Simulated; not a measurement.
`C[S][Zn][CH3]` and `[CH3][Zn][Te]C` differ in one element.

PBE0-D4/def2-TZVP geometries, multiplicity 1. Each molecule was computed in one conformer, which needn't be the lowest.

Elements past krypton have def2 core potentials. Scalar relativity is left out up to krypton. Spin–orbit coupling is left out; it splits and shifts lone-pair levels of the heavy atoms by tenths of an eV.

```
                               property  `C[S][Zn][CH3]`
    LUMO energy (B3LYP/def2-TZVPP) / eV            -0.79
      LUMO energy (PBE/def2-TZVPP) / eV            -1.30
HOMO–LUMO gap (ωB97M-V/def2-TZVPP) / eV             9.58
  HOMO energy (ωB97M-V/def2-TZVPP) / eV            -8.69
  LUMO energy (ωB97M-V/def2-TZVPP) / eV             0.89
   HOMO–LUMO gap (PBE0/def2-TZVPP) / eV             5.97
```

Problem. What does the change do to each property? (An estimate is asked.)

Solution. The calculation gave: 
```tsv
property	`[CH3][Zn][Te]C`	shift
LUMO energy (B3LYP/def2-TZVPP) / eV	-1.26	-0.47
LUMO energy (PBE/def2-TZVPP) / eV	-1.78	-0.48
HOMO–LUMO gap (ωB97M-V/def2-TZVPP) / eV	8.48	-1.10
HOMO energy (ωB97M-V/def2-TZVPP) / eV	-7.98	0.71
LUMO energy (ωB97M-V/def2-TZVPP) / eV	0.50	-0.39
HOMO–LUMO gap (PBE0/def2-TZVPP) / eV	4.90	-1.07
```

With PBE0 the HOMO rises by 0.57 eV and the LUMO falls by 0.51 eV, so the gap narrows by about 1.08 eV. PBE moves the HOMO by 0.39 eV and ωB97M-V by 0.71 eV.

B3LYP here is the variant with VWN-RPA as its local correlation; programs differ in this.

Positive LUMOs are unbound, so they and the gaps depend on the basis.

Wall times of runs on species here (10 atoms): PBE0-D4/def2-TZVPP single point (2 runs), 2.7 to 3.6 s each; B97M-V/def2-TZVPP single point (2 runs), 6 to 8 s each; wB97M-V/def2-TZVPP single point (2 runs), 8.5 to 12 s each; PBE0-D4/def2-TZVP relaxation (2 runs), 19 to 88 s each; PBE0-D4/def2-TZVP vibrational analysis (2 runs), 2.1 to 2.2 min each. They ran on 4 threads of Arm Neoverse V2 or Intel Xeon Platinum 8488C. The hosts were shared, so the times are rough. The program was a development build.
